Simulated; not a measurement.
A structure relaxed at PBE0-D4/def2-TZVP, charge 0, multiplicity 1:

```
atom   x (Å)   y (Å)   z (Å)
  O1   0.483   1.701   0.101
  C2  -0.139   0.761  -0.700
  F3   0.450   0.735  -1.963
 Si4  -0.033  -0.978   0.063
  O5  -1.058  -1.128   1.317
  F6   1.489  -1.051   0.560
  H7   1.360   1.376   0.340
  H8  -1.165   1.115  -0.841
  H9  -0.295  -2.096  -0.857
 H10  -1.091  -0.436   1.979
```

Question: Give its formula and SMILES.

Answer: CH4F2O2Si, `O[C@@H](F)[Si@H](O)F`.

Question: Summarise the bond lengths by kind.

Answer: 1 × C–O 1.383 Å; 2 × H–O 0.959 to 0.965 Å; 1 × C–F 1.394 Å; 1 × C–Si 1.902 Å; 1 × C–H 1.094 Å; 1 × O–Si 1.626 Å; 1 × F–Si 1.603 Å; 1 × H–Si 1.472 Å.

Results of the Gaussian-basis code of the program.

Wall time of a run on this molecule: PBE0-D4/def2-TZVP vibrational analysis, 1.9 min. It ran on 4 threads (processor not recorded). Development build of the program.
